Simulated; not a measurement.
Basis-set series for `C[SiH2][GaH][Br]`. Total charge 0; spin multiplicity 1. The structure was optimised at the PBE0-D4/def2-TZVP level. It is one conformer, not always the lowest.

```csv
functional,basis,functions,energy (Eh),HOMO (eV),LUMO (eV)
PBE0-D4,def2-SVP,126,-4828.88365,-7.40,-1.97
PBE0-D4,def2-TZVPP,253,-4829.58965,-7.45,-2.03
ωB97M-V,def2-SVP,126,-4829.29328,-9.40,-0.22
ωB97M-V,def2-TZVPP,253,-4830.00115,-9.48,-0.31
```

(1) Give the rows for def2-QZVPP. (Estimate.)

Results:

(1) The program gave:
```csv
functional,basis,functions,energy (Eh),HOMO (eV),LUMO (eV)
PBE0-D4,def2-QZVPP,485,-4829.69751,-7.46,-2.05
ωB97M-V,def2-QZVPP,485,-4830.10538,-9.49,-0.38
```

Scalar relativity is left out up to krypton.

Wall-clock times of runs on this molecule (10 atoms): PBE0-D4/def2-SVP single point, 1.7 s; PBE0-D4/def2-TZVP vibrational analysis, 3.1 min. They ran on 4 threads of AMD EPYC 7B13. The hosts were shared, and the program was a development build.
